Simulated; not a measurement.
All-electron atom: the californium ion Cf23+ in [Xe] 4f14 5d7. Method: Dirac Kohn-Sham, PBE, spin-unpolarised, spherical densities, finite nucleus; open shells fill j = l - 1/2 first; Fermi nuclear charge, rms radius 5.84 fm (estimated from 0.836 A^(1/3) + 0.57 fm); computed with a radial shooting solver on a logarithmic mesh with Libxc functionals.

Radial electron density D(r) = 4 pi r^2 rho(r):

```
   r/bohr * D(r) (the largest magnitude, 192, reaches the edge; | marks zero)
 0.001142 |          *
 0.001487 |              *
 0.001936 |                   *
 0.002521 |                        *
 0.003283 |                               *
 0.004309 |                                     *
  0.00561 |                                          *
 0.007306 |                                            *
 0.009513 |                                           *
  0.01239 |                                         *
  0.01626 |                                      *
  0.02117 |                                         *
  0.02757 |                                                *
   0.0359 |                                                      *
  0.04712 |                                                   *
  0.06135 |                                             *
  0.07989 |                                              *
    0.104 |                                                     *
   0.1355 |                                               *
   0.1778 |                                  *
   0.2315 |                                     *
   0.3015 |                                    *
   0.3925 |                     *
   0.5111 |            *
   0.6709 |         *
   0.8736 |   *
    1.138 |*
    1.481 *
    1.929 *
```

D(r) has 4 maxima, at r = 0.00779, 0.0383, 0.107, 0.263 bohr, and minima at 0.0165, 0.0675, 0.190 bohr, inside which lie 2.11, 10.83, 30.18 electrons.

The calculation behind this took 0.14 s on one thread (processor not recorded).
